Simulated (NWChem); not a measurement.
```csv
,SMILES,formula,geometry optimised at
A,FB1C=NCO1,C2H3BFNO,PBE-D3(BJ)/def2-SVP
B,[Cl][GeH],"GeHCl, singlet",PBE0-D3(BJ)/def2-TZVP
C,[Br][PbH],"PbHBr, singlet",PBE0/def2-SVP
D,O[Si](O)(Cl)Cl,SiH2O2Cl2,PBE0/def2-SVP
```

Question: Rank by vertical ionisation energy (ΔSCF), lowest first, as NWChem gives it at B3LYP/def2-SVPD; def2 core potentials past Kr. Flexible species stand in one conformer each, which need not be the lowest.

Answer: C (9.11 eV), B (9.60 eV), A (10.67 eV), D (11.37 eV)
